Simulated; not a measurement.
Results of a calculation; reference values are marked as such.
Ge2+, 30 electrons, occupied as [Ne] 3s2 3p5 3d10 4s2 4p1 (not the ground configuration). Code: a radial shooting solver on a logarithmic mesh with Libxc functionals. Model: Dirac Kohn-Sham, XLYP, spin-unpolarised, spherical densities, point nucleus; open shells fill j = l - 1/2 first.

X-ray form factor f0, the Fourier transform of the density (f0(0) = 30):

sin(theta)/lambda (1/angstrom),f0 (electrons)
0.05,29.588
0.1,28.464
0.15,26.894
0.2,25.149
0.25,23.407
0.3,21.748
0.4,18.725
0.5,16.057
0.6,13.740
0.8,10.245
1,8.112
1.25,6.642
1.5,5.760
2,4.409

Time and hardware: the run behind this took 0.13 s of wall time on one thread of Intel Xeon Platinum 8375C. The host was shared with other jobs.
